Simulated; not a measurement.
Reactions of BClFH$_{4}$NSi (`NB(F)[SiH2]Cl`).

Gas-phase electronic energies from the program, PBE0-D4/def2-TZVP geometries. CCSD(T)/CBS is the MP2 limit (def2-TZVPP, def2-QZVPP) plus CCSD(T) − MP2 in def2-TZVPP, frozen cores. This one scheme is used for every species. One conformer a species, not always the lowest.

(1) Order these by ΔE at CCSD(T)/CBS, lowest first. (An estimate is asked.)
A. `NB(F)[SiH2]Cl` → `N[SiH](Cl)BF`
B. `NB(F)[SiH2]Cl` + CH₃NH₂ → `CNB(F)[SiH2]Cl` + NH₃
C. `NB(F)[SiH2]Cl` → `NB(F)Cl` + `[SiH2]`
D. `NB(F)[SiH2]Cl` + `C=NO` → `C=N[SiH2]Cl` + `NB(O)F`
E. `NB(F)[SiH2]Cl` + H₂ → `FB[SiH2]Cl` + NH₃
F. `NB(F)[SiH2]Cl` + H₂ → `NB[SiH2]Cl` + H–F
G. `NB(F)[SiH2]Cl` + H₂ → `NBF` + `[SiH3]Cl`
H. `NB(F)[SiH2]Cl` + `BNC` → `BN(C)[SiH2]Cl` + `NBF`

Largest T1 diagnostic: 0.014, for `C=NO`.

Results:

(1) D (-347.9 kJ/mol), H (-67.7 kJ/mol), G (-35.6 kJ/mol), B (-15.4 kJ/mol), A (+83.6 kJ/mol), F (+109.2 kJ/mol), E (+127.6 kJ/mol), C (+232.8 kJ/mol).

Wall-clock times of runs on species here: PBE0-D4/def2-TZVP vibrational analysis (16 runs), 0.15 s to 4.6 min each. They ran on 2 to 4 threads of various AMD EPYC, Arm Neoverse and Intel Xeon processors (where recorded). Some shared hosts; development build.
